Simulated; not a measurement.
Results of a calculation; reference values are marked as such.
All-electron atom: No II in [Rn] 5f14 7s1.

Level of theory: scalar-relativistic Kohn-Sham, PBEsol, spin-polarised, spherical densities, point nucleus; open shells are filled with parallel spins first (spin-orbit coupling, left out, can overturn this in heavy ions) (a radial shooting solver on a logarithmic mesh with Libxc functionals).

Energy parts (eV):
part                       energy
total                  -995496.52
kinetic                1238916.29
electron-nucleus      -2583331.95
Hartree                 364260.55
exchange-correlation    -15341.42

Orbitals (lengths in bohr, moments of r in powers of bohr; r(max) is where P^2 peaks):
| orbital | occ. | eigenvalue (eV) | r(max) | <1/r> | <r> | <r^2> |
|---|---|---|---|---|---|---|
| 1s up | 1 | -150435.1 | 0.006598 | 151.4 | 0.01157 | 0.0001915 |
| 1s down | 1 | -150435.1 | 0.006598 | 151.4 | 0.01157 | 0.0001915 |
| 2s up | 1 | -29312.96 | 0.04073 | 35.67 | 0.04857 | 0.002824 |
| 2s down | 1 | -29312.96 | 0.04073 | 35.67 | 0.04857 | 0.002824 |
| 2p up | 3 | -23257.17 | 0.03613 | 27.62 | 0.04692 | 0.002707 |
| 2p down | 3 | -23257.17 | 0.03613 | 27.62 | 0.04692 | 0.002707 |
| 3s up | 1 | -7636.330 | 0.1164 | 12.95 | 0.1258 | 0.01818 |
| 3s down | 1 | -7636.331 | 0.1164 | 12.95 | 0.1258 | 0.01818 |
| 3p up | 3 | -5996.433 | 0.1221 | 10.75 | 0.1329 | 0.02052 |
| 3p down | 3 | -5996.434 | 0.1221 | 10.75 | 0.1329 | 0.02052 |
| 3d up | 5 | -4813.553 | 0.1004 | 9.831 | 0.1216 | 0.01727 |
| 3d down | 5 | -4813.554 | 0.1004 | 9.831 | 0.1216 | 0.01727 |
| 4s up | 1 | -2058.963 | 0.2580 | 5.674 | 0.2698 | 0.08217 |
| 4s down | 1 | -2058.960 | 0.2580 | 5.674 | 0.2698 | 0.08217 |
| 4p up | 3 | -1526.763 | 0.2816 | 4.812 | 0.2960 | 0.09946 |
| 4p down | 3 | -1526.758 | 0.2816 | 4.812 | 0.2960 | 0.09946 |
| 4d up | 5 | -1076.051 | 0.2840 | 4.336 | 0.3057 | 0.1074 |
| 4d down | 5 | -1076.047 | 0.2840 | 4.336 | 0.3057 | 0.1074 |
| 4f up | 7 | -625.9887 | 0.2420 | 3.996 | 0.2946 | 0.1006 |
| 4f down | 7 | -625.9862 | 0.2420 | 3.996 | 0.2946 | 0.1006 |
| 5s up | 1 | -480.8568 | 0.5226 | 2.638 | 0.5445 | 0.3315 |
| 5s down | 1 | -480.8602 | 0.5226 | 2.638 | 0.5445 | 0.3315 |
| 5p up | 3 | -309.2228 | 0.5884 | 2.218 | 0.6212 | 0.4332 |
| 5p down | 3 | -309.2274 | 0.5884 | 2.218 | 0.6212 | 0.4332 |
| 5d up | 5 | -153.4314 | 0.6545 | 1.865 | 0.7162 | 0.5826 |
| 5d down | 5 | -153.4319 | 0.6545 | 1.865 | 0.7161 | 0.5826 |
| 5f up | 7 | -12.8324 | 0.7853 | 1.279 | 1.058 | 1.398 |
| 5f down | 7 | -12.7820 | 0.7850 | 1.283 | 1.051 | 1.373 |
| 6s up | 1 | -71.1709 | 1.094 | 1.107 | 1.204 | 1.622 |
| 6s down | 1 | -71.1366 | 1.094 | 1.108 | 1.203 | 1.619 |
| 6p up | 3 | -32.7803 | 1.353 | 0.8263 | 1.564 | 2.770 |
| 6p down | 3 | -32.6185 | 1.351 | 0.8303 | 1.556 | 2.736 |
| 7s up | 1 | -10.1766 | 2.928 | 0.3684 | 3.372 | 12.78 |
| 7s down | 0 | -9.2166 | 2.907 | 0.3718 | 3.350 | 12.63 |

The highest occupied level is 7s up at -10.177 eV. Spin moment in Bohr magnetons: 1. For comparison, the ionisation energy in NIST's Atomic Spectra Database is 12.93 eV (theoretical). In exact Kohn-Sham theory the highest level is minus the ionisation energy, but local and semilocal functionals leave it too shallow, through self-interaction and a potential that decays too fast; potentials with the right tail come closer.

Time and hardware: the run behind this took 0.54 s (wall time) on one thread (processor not recorded).
